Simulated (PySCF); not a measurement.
## revPBE on Ac(69+) (actinium, charge +69)

Configuration: [Ar] 3d2, high-spin 3F determinant. All numbers are calculated (PySCF 2.14, scalar relativity by spin-free X2C-1e, in an uncontracted even-tempered set (17 s from 22 bohr⁻², ratio 2.5; 13 p from 29 bohr⁻², ratio 2.5; 7 d from 29 bohr⁻², ratio 2.5; 4 f from 100 bohr⁻², ratio 2.7; 3 g from 150 bohr⁻², ratio 2.7)).

```json
{"Total energy": "-20328.74 hartree", "One-electron energy": "-22272.47 hartree", "Hartree (Coulomb) energy": "2197.53 hartree", "Exchange-correlation energy": "-253.80 hartree", "⟨S²⟩": "2.0000", "⟨L²⟩": "12.000", "Sum of ⟨r⟩": "1.916 bohr", "Sum of ⟨r²⟩": "0.2736 bohr²"}
```

| shell | electrons | mean orbital energy (eV) | rms radius, mean of both spins (bohr) |
| --- | --- | --- | --- |
| 1s α | 1 | -112110.5 | 0.0161 |
| 1s β | 1 | -112110.4 | 0.0161 |
| 2s α | 1 | -25081.2 | 0.0646 |
| 2s β | 1 | -25068.3 | 0.0646 |
| 2p α | 3 | -22072.4 | 0.0602 |
| 2p β | 3 | -22061.8 | 0.0602 |
| 3s α | 1 | -9701.8 | 0.158 |
| 3s β | 1 | -9686.4 | 0.158 |
| 3p α | 3 | -8835.1 | 0.160 |
| 3p β | 3 | -8819.7 | 0.160 |
| 3d α | 2 | -8127.5 | 0.142 |

Spin-orbit coupling is strong in this species (close to jj coupling), so the high-spin LS determinant is a model state, not a physical level.

Densities and radii are taken from the X2C orbitals without a picture-change correction, which distorts them close to the nucleus.
